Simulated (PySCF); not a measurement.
# Ionisation energy along the 16-electron series

Calculated with PySCF 2.14 and a two-component X2C-1e Hamiltonian (Gaussian nucleus, no Breit or QED terms), each ion in its own even-tempered basis scaled to its charge; GMP2 freezes 1s2 and drops the highest virtual spinors. Values in eV. NIST values: (m) measured, (s) semi-empirical, (t) theoretical.

```json
{"ion": "Pu⁷⁸⁺", "configuration": "[Ne] 3s2 3p4", "GHF (spin-free)": "10860.9", "GMP2 (spin-free)": "10862.4", "GHF (screened spin-orbit)": "10574.0", "GMP2 (screened spin-orbit)": "10574.7", "NIST": "10570 ± 120 (t)"}
{"ion": "Am⁷⁹⁺", "configuration": "[Ne] 3s2 3p4", "GHF (spin-free)": "11142.3", "GMP2 (spin-free)": "11143.9", "GHF (screened spin-orbit)": "10840.3", "GMP2 (screened spin-orbit)": "10841.1", "NIST": "10830 ± 140 (t)"}
{"ion": "Cm⁸⁰⁺", "configuration": "[Ne] 3s2 3p4", "GHF (spin-free)": "11428.0", "GMP2 (spin-free)": "11429.5", "GHF (screened spin-orbit)": "11110.1", "GMP2 (screened spin-orbit)": "11110.9", "NIST": "11100 ± 150 (t)"}
```

Between Z = 94 and Z = 96 the GMP2 (screened spin-orbit) value grows as Z to the power 2.35.
